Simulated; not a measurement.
The hafnium ion Hf4+, 68 electrons, occupied as [Xe] 4f13 5d1 (not the ground configuration). Calculated with a radial shooting solver on a logarithmic mesh with Libxc functionals: Dirac Kohn-Sham, exchange-only B88, spin-unpolarised, spherical densities, finite nucleus; open shells fill j = l - 1/2 first; Fermi nuclear charge, rms radius 5.347 fm.

Radial electron density D(r) = 4 pi r^2 rho(r):

r (bohr)  D(r) (e/bohr)
0.002911          32.53
0.003362          38.95
0.003883          46.16
0.004485          54.10
0.005179          62.56
0.005981          71.26
0.006908          79.80
0.007978          87.64
0.009213          94.19
0.01064           98.85
0.01229           101.2
0.01419           101.0
0.01639           98.57
0.01893           94.84
0.02169           91.42
0.02504           89.63
0.02892           91.38
0.0334            97.55
0.03858           107.5
0.04455           118.9
0.05145           127.9
0.05942           130.8
0.06862           126.0
0.07925           115.6
0.09153           105.1
0.1057            100.7
0.1221            105.1
0.141             114.2
0.1628            119.2
0.188             112.2
0.2154            94.72
0.2488            73.39
0.2873            60.37
0.3318            60.20
0.3832            67.00
0.4426            70.26
0.5111            64.08
0.5903            50.70
0.6817            36.43
0.7873            25.86
0.9093            19.55
1.05              15.61
1.213             12.18
1.401             8.660
1.617             5.408
1.868             2.928
2.14              1.438
2.472            0.5948
2.854            0.2176
3.297           0.07058
3.807           0.01979
4.397          0.004544
5.078         0.0007981

D(r) has 4 maxima, at r = 0.0131, 0.0585, 0.163, 0.436 bohr, and minima at 0.0252, 0.106, 0.309 bohr, inside which lie 2.01, 11.13, 29.83 electrons.

The run behind this needed 0.23 s on one thread (processor not recorded).
